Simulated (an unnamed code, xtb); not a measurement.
# CH9ClSi3: 4 structures ranked

4 gas-phase structures of CH9ClSi3, from a drawn sample of its isomers (lower ones may exist). Each was relaxed with GFN2-xTB; where two conformers were screened, the lower at r2SCAN-D4/def2-SVP is listed:

A. `C[Si@@H](Cl)[SiH2][SiH3]`, a singlet
B. `C[SiH2][Si@@H]([SiH3])Cl`, a singlet
C. `C[SiH2][SiH2][SiH2]Cl`, a singlet
D. `C[Si]([SiH3])([SiH3])Cl`, a singlet

Make a reasoned guess at their ranking by r2SCAN-D4/def2-SVP single-point energy.

Calculated order at r2SCAN-D4/def2-SVP: A (0.000), D (0.057), B (0.118), C (0.126) eV. Less than 1 kcal/mol parts B and C, so the order within that pair means little.

Energies above the lowest of each column, in eV; the last columns are at PBE-D3(BJ)/def2-SVP geometries:

```tsv
structure	GFN2-xTB	HF/STO-3G	r2SCAN-D4/def2-SVP	PBE-D3(BJ)/def2-SVP	CCSD(T)/def2-SVP + ΔMP2/def2-TZVPP
A	0.050	0.000	0.000	0.000	0.000
D	0.037	0.053	0.057	0.053	0.051
B	0.038	0.053	0.118	0.119	0.118
C	0.000	0.102	0.126	0.077	0.088
```

CCSD(T)/def2-SVP + ΔMP2/def2-TZVPP puts A lowest; GFN2-xTB picks C. CCSD(T)/def2-SVP + ΔMP2/def2-TZVPP orders those it was run on as A (0.000), D (0.051), C (0.088), B (0.118) eV. Less than 1 kcal/mol parts D and C; C and B, so the order within those pairs means little. Flexible structures stand in one conformer each, not always the lowest. ΔMP2 is the change of the MP2 energy from the smaller to the larger basis.

Over these structures GFN2-xTB departs from r2SCAN-D4/def2-SVP by 0.059 eV on average once a common shift is removed. The r2SCAN-D4/def2-SVP energy: about 1.5 s on a shared host (unnamed code).

Hardware used for the timed runs behind this: 2 threads of Intel Xeon 6975P-C (Granite Rapids). The machines were shared, and the unnamed code was a development build.
